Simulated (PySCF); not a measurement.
# How the electrostatic solvation energy scales with the dielectric constant

System: ClCrO$_{2}$, charge +1, singlet, at a GFN2-xTB geometry (such geometries of metal compounds can be far from the true shape) (the multiplicity is a formal guess). Level: B3LYP/def2-SVP (PySCF). Sums are taken with unrounded values, so a last digit can differ.

IEF-PCM at a fixed geometry gives E(solvent) - E(gas) = -64.03 kcal/mol in methanol (ε = 32.613). Other solvents: chloroform (ε = 4.7113), toluene (ε = 2.3741).

Estimate the other solvents by scaling with f(ε) = 1 - 1/ε (Born, for a charge).

f = 0.9693 for methanol; each estimate is -64.03 × f(ε)/0.9693.
| solvent | f(ε) | estimate (kcal/mol) | IEF-PCM run (kcal/mol) |
|---|---|---|---|
| chloroform | 0.7877 | -52.04 | -51.47 |
| toluene | 0.5788 | -38.23 | -37.42 |
A sphere with this energy has the Born radius q²f/(2|ΔE|) = 2.51 Å. Cavity and dispersion terms are in neither column.
